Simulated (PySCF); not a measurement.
C₂H₉BFN, neutral, multiplicity 1. Atoms are numbered in the order given.

```xyz
14

B     -0.5396    -0.6190    -0.8949
H      0.4230    -1.3153    -1.2183
H     -1.5550    -1.2408    -0.5853
F     -0.7806     0.4604    -1.7459
C      1.0962     0.9560     0.3154
N     -0.0660     0.0860     0.5228
C      0.1422    -0.9112     1.5733
H      1.3523     1.5109     1.2310
H      1.9458     0.3298     0.0116
H      0.8646     1.6477    -0.5031
H     -0.8620     0.6735     0.7813
H      0.4262    -0.4374     2.5251
H      0.9398    -1.5942     1.2520
H     -0.7793    -1.4927     1.7011
```

Geometry optimised at PBE0-D3(BJ)/def2-SVP. The structure was generated by enumeration; whether it is a known compound was not checked.

These are PBE0-D3(BJ)/def2-SVP (PySCF) values and carry that method's errors.

No scaling factor is applied to the harmonic values.

```csv
mode,ν (cm⁻¹),IR (km/mol),moving atoms (share of kinetic energy)
1,106,0.5,"H 37 %, F 26 %, B 19 %, C 15 %"
2,213,0.5,H 90 %
3,231,3.5,"H 42 %, F 27 %, C 22 %"
4,259,2.9,"H 81 %, C 9 %"
5,342,4.9,"C 33 %, H 33 %, B 15 %, F 13 %"
6,385,4.6,"H 40 %, N 25 %, C 16 %, F 11 %, B 8 %"
7,451,2.2,"C 30 %, H 30 %, N 21 %, F 15 %"
8,675,59.1,"B 52 %, N 21 %, H 20 %"
9,876,33.7,"H 73 %, B 14 %"
10,955,35.2,"C 41 %, H 38 %, N 17 %"
11,1011,9.7,"H 82 %, B 10 %"
12,1030,4.1,"H 62 %, B 15 %, F 14 %"
13,1043,38.0,"H 56 %, F 18 %, B 18 %"
14,1078,0.1,"H 71 %, C 24 %"
15,1125,21.6,"H 76 %, B 9 %"
16,1169,126.7,"H 76 %, B 11 %"
17,1203,10.7,"H 43 %, N 32 %, C 22 %"
18,1253,115.1,"H 60 %, B 22 %, N 9 %"
19,1255,21.5,"H 52 %, N 24 %, C 19 %"
20,1287,48.5,"H 68 %, N 14 %, C 13 %"
21,1414,2.4,"H 85 %, C 14 %"
22,1431,2.1,"H 84 %, C 9 %"
23,1445,8.7,"H 81 %, C 18 %"
24,1467,11.2,H 96 %
25,1473,17.6,H 96 %
26,1477,15.2,"H 90 %, N 9 %"
27,1489,33.3,H 96 %
28,2418,158.6,H 96 %
29,2469,298.8,"H 89 %, B 11 %"
30,3067,16.5,H 97 %
31,3071,25.8,H 97 %
32,3174,12.8,"H 90 %, C 10 %"
33,3175,0.9,"H 90 %, C 10 %"
34,3200,1.7,"H 90 %, C 10 %"
35,3208,0.2,"H 90 %, C 10 %"
36,3519,25.2,H 93 %
```
